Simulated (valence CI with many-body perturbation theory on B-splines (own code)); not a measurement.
The numbers below are computed, except where a source is named.
# From CI to CI+MBPT in Bh⁹⁴⁺

Method: valence CI with perturbative core correlation (CI+MBPT): three valence electrons over a frozen Dirac-Fock core [Ne], radial functions for each j: 11 s, 11 p, 9 d, 7 f, 5 g, 2 h, 1 i, with the one-electron correlation potential Σ1, the two-electron term Σ2, the three-electron term Σ3, Breit, model QED; selected CI, second order for the rest (own B-spline code, finite nucleus).

The last digits are not significant, and no measured levels were compared; by estimate large intervals hold to a few tenths of a per cent, small ones and those within an open d or f shell to about a per cent.

Each rung adds one term. CI alone is the Dirac-Coulomb CI over the frozen core; QED comes last and gives the full result, which names the levels. Energies are above (3s^2 3p1/2) J=1/2 on the same rung, in × 10³ cm⁻¹.

Levels are named by their leading jj configuration (3d3/2^4 stands for four electrons in 3d with j = 3/2), which in mixed levels can hold well under half, so a name can repeat and another be missing. Letters in brackets count levels of one name in rising energy.

| Level | CI alone |
| --- | --- |
| (3s 3p1/2^2) J=1/2 | 2511.5 |
| (3s^2 3p3/2) J=3/2 | 19070 |
| (3s 3p1/2 3p3/2) J=3/2 [a] | 21146 |
| (3s 3p1/2 3p3/2) J=5/2 | 21417 |
| (3s 3p1/2 3p3/2) J=3/2 [b] | 21595 |
| (3s 3p1/2 3p3/2) J=1/2 | 21792 |
| (3s^2 3d3/2) J=3/2 | 22250 |
| (3s 3p1/2 3d3/2) J=3/2 [a] | 23881 |
| (3s 3p1/2 3d3/2) J=5/2 | 24178 |
| (3p1/2^2 3p3/2) J=3/2 | 24164 |
| (3s 3p1/2 3d3/2) J=1/2 | 24547 |
| (3s 3p1/2 3d3/2) J=3/2 [b] | 24745 |
| (3s^2 3d5/2) J=5/2 | 25692 |
| (3p1/2^2 3d3/2) J=3/2 | 26903 |
| (3s 3p1/2 3d5/2) J=5/2 [a] | 27811 |
| (3s 3p1/2 3d5/2) J=7/2 | 28052 |

Q: What do these energies become with core correlation, Breit and QED?

A: (3s 3p1/2^2) J=1/2 2521.8 (+10.29); (3s^2 3p3/2) J=3/2 18869 (-201.51); (3s 3p1/2 3p3/2) J=3/2 [a] 20951 (-194.39); (3s 3p1/2 3p3/2) J=5/2 21198 (-219.49); (3s 3p1/2 3p3/2) J=3/2 [b] 21373 (-222.30); (3s 3p1/2 3p3/2) J=1/2 21592 (-200.51); (3s^2 3d3/2) J=3/2 22004 (-246.37); (3s 3p1/2 3d3/2) J=3/2 [a] 23640 (-240.99); (3s 3p1/2 3d3/2) J=5/2 23907 (-271.06); (3p1/2^2 3p3/2) J=3/2 23947 (-216.53); (3s 3p1/2 3d3/2) J=1/2 24300 (-246.76); (3s 3p1/2 3d3/2) J=3/2 [b] 24503 (-241.80); (3s^2 3d5/2) J=5/2 25377 (-315.10); (3p1/2^2 3d3/2) J=3/2 26665 (-238.24); (3s 3p1/2 3d5/2) J=5/2 [a] 27507 (-304.71); (3s 3p1/2 3d5/2) J=7/2 27716 (-336.29).

Q: How does the ionisation energy move along the ladder, and which term matters most?

A: CI alone 17311, + Σ1 17312, + Σ2 17313, + Σ3 17313, + Breit 17270, + QED 17265 eV. The largest step is Breit, -43 eV. NIST lists 17300 ± 400 eV (theoretical).

Run time: the run behind this took 71 s of wall time on one thread of AMD EPYC 9R45 (Zen 5). The host was shared, so the time is rough.
